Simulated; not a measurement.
An input meant for Cu(C2H4)F (C₂H₄CuF) (charge 0, singlet).

```yaml
crystal:
  periodic: [false, false, false]
  atoms:
    - {symbol: Cu, position_ang: [-0.006502, 0.010154, -1.280489]}
    - {symbol: C, position_ang: [-0.390139, 0.565044, 0.652780]}
    - {symbol: C, position_ang: [0.391350, -0.567271, 0.639784]}
    - {symbol: H, position_ang: [0.053647, 1.559463, 0.769322]}
    - {symbol: H, position_ang: [-1.477338, 0.502724, 0.768984]}
    - {symbol: H, position_ang: [-0.050506, -1.564051, 0.742970]}
    - {symbol: H, position_ang: [1.479949, -0.507720, 0.743730]}
    - {symbol: F, position_ang: [-0.000461, 0.001667, -3.037092]}
basis:
  gaussian: {orbitals: STO-3G}
total_charge: -3
magnetization: {spin_polarized: true, initial_magnetization: 1}
hamiltonian: {xc: {name: wB97X-V}}
```

```sh
$ dft run in.yaml --threads 2 --pin off --events-out ev --progress --plain --max-ram 4352MiB
```

Output, abridged:

```
Functional definition: wB97X-V
421 factors; integrals over basis functions are off by at most 5.1e-4 eV
144 factors; integrals over basis functions are off by at most 3.5e-6 eV
mean field evaluation 1: about -48109.2939 eV, gradient 1.4e2 eV
mean field evaluation 2: about -48572.1557 eV, gradient 7.4e1 eV
mean field evaluation 4: about -47517.2488 eV, gradient 2.7e2 eV
mean field evaluation 8: about -48616.0662 eV, gradient 1.1e2 eV
mean field evaluation 16: about -48880.6900 eV, gradient 4.0e-1 eV
mean field evaluation 32: about -48880.5850 eV, gradient 2.0e-5 eV
mean field evaluation 64: about -48880.4886 eV, gradient 1.1e0 eV
mean field -48880.58495899 eV, -1796.3283647923 hartree, gradient 9.8e-6 eV, S^2 1.054523; 6 other end points of the search recorded, 0 dependent functions left out
reference -48880.58495776 eV, -1796.3283647473 hartree; 29, 28 occupied and 8, 9 virtual orbitals, 421 factors
Total energy: -48880.58495776 eV, -1796.3283647473 hartree
```

In this input the charge is far from what the species holds (-3 typed, 0 meant). Self-consistency was reached. The result belongs to that input, not to the species as meant.

A multiply charged anion in the gas phase is held together partly by the finite basis. The highest occupied level of an anion often lies above zero with these methods, and sets without diffuse functions describe the outer electron poorly. The charge -3 doublet is spin-contaminated (final ⟨S²⟩ up to 1.05, 0.75 for a pure state).

Run time: the run behind this (8 atoms in its input) took 42 s on 2 threads of Arm Neoverse V1. The host was shared with other jobs. The program was a development build.
